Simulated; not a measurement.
Reactions of `C[Se]BCF`.

Gas-phase electronic energies from the program, PBE0-D4/def2-TZVP geometries. CCSD(T)/CBS is the MP2 limit (def2-TZVPP, def2-QZVPP) plus CCSD(T) − MP2 in def2-TZVPP, frozen cores. This one scheme is used for every species. Elements past krypton have def2 core potentials. For Ga, I, Se, Sn, Ti outer-core shells are correlated without core-valence functions, which leaves a few kJ/mol of doubt a bond. Scalar relativity is left out up to krypton. Each species was taken in one conformer, which may not be the lowest.

Problem. Order these by ΔE at CCSD(T)/CBS, lowest first. (Best estimate.)
A. `C[Se]BCF` + `[OH][Ga]([F])[F]` → `C[Se][Ga]([F])[F]` + `OBCF`
B. `C[Se]BCF` + `[SnH3][I]` → `FCBI` + `C[Se][SnH3]`
C. `C[Se]BCF` + `[OH][Ti]([F])([Cl])[Cl]` → `C[Se][Ti]([OH])([F])[Cl]` + `FCBCl`
D. `C[Se]BCF` + `C[C](=O)[SnH3]` → `FC[BH][SnH3]` + `C[Se]C(C)=O`
E. `C[Se]BCF` + `[NH2][Al]([F])[Cl]` → `NBCF` + `C[Se][Al]([F])[Cl]`
F. `C[Se]BCF` + `CCl` → `FCBCl` + `C[Se]C`
G. `C[Se]BCF` + `BN=C` → `BN=CBCF` + `C[SeH]`
H. `C[Se]BCF` + `N=C[O][AlH2]` → `C[Se][BH][AlH2]` + `N=COCF`

Solution. A (-24.9 kcal/mol), E (-19.1 kcal/mol), F (-7.2 kcal/mol), C (+7.8 kcal/mol), B (+12.8 kcal/mol), D (+15.7 kcal/mol), G (+19.3 kcal/mol), H (+49.2 kcal/mol).

Largest T1 diagnostic: 0.024, for `[OH][Ti]([F])([Cl])[Cl]`.

Wall times of runs on species here: PBE0-D4/def2-TZVP vibrational analysis (17 runs), 16 s to 3 min each. They ran on 2 to 4 threads of various Arm Neoverse and Intel Xeon processors (where recorded). Some shared hosts; development build.
